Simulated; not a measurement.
Consider the redistribution: `F[Si]1([SiH3])CC1` + `FCC=[Se]` → `FC[Si]1(F)CC1` + `[SiH3]C=[Se]`.

Isolated molecules relaxed with PBE0-D4/def2-TZVP; ΔE leaves out vibrations. CCSD(T)/CBS is the MP2 limit (def2-TZVPP, def2-QZVPP) plus CCSD(T) − MP2 in def2-TZVPP, frozen cores. DFT in def2-TZVPP. HSE06 is defined as in plane-wave codes. For Se outer-core shells are correlated without core-valence functions, which leaves a few kJ/mol of doubt a bond. Scalar relativity is left out up to krypton. One conformer a species, not always the lowest.

```tsv
level	ΔE (kJ/mol)	difference from CCSD(T)/CBS
LDA (SPW92)	27.4	24.8
r2SCAN-D4	14.8	12.2
HSE06-D4	17.8	15.2
ωB97M-V	0.9	-1.7
revPBE	18.8	16.2
RPA@PBE/def2-TZVPP	-0.2	-2.8
HF/def2-SVP	5.3	2.7
MP2/def2-TZVPP	0.7	-1.9
CCSD/def2-TZVPP	2.2	-0.4
HF/def2-QZVPP	-1.6	-4.2
CCSD(T)/CBS	2.6	0
```

Largest T1 diagnostic among the species: 0.014.

Leaving LDA and LC-ωPBE aside and taking each functional with its dispersion term where it has one, the values, not all of them listed here, spread over 19.7 kJ/mol, from ωB97M-V to PBE-D4. LDA lies +6.8 kJ/mol from PBE without D4. At CCSD(T), def2-SVP lies +10.8 kJ/mol from the extrapolated value and def2-TZVPP +0.8 kJ/mol. From BLYP to BHLYP (50 % exact exchange), in def2-TZVPP and without D4, ΔE moves by −4.2 kJ/mol.

CCSD(T)/CBS has its own doubt, a few kJ/mol and more with outer-core shells, so smaller differences from it don't rank the levels.

Wall-clock times of runs on species here (7 to 12 atoms): PBE-D4/def2-TZVPP single point (4 runs), 2.7 to 3.8 s each; r2SCAN-D4/def2-TZVPP single point (4 runs), 4.6 to 7 s each; MP2/def2-QZVPP single point (4 runs), 22 to 32 s each; CCSD(T)/def2-TZVPP single point (4 runs), 65 s to 4.9 min each. They ran on 2 to 4 threads of various AMD EPYC, Arm Neoverse and Intel Xeon processors. The hosts were shared with other jobs. The program was a development build.
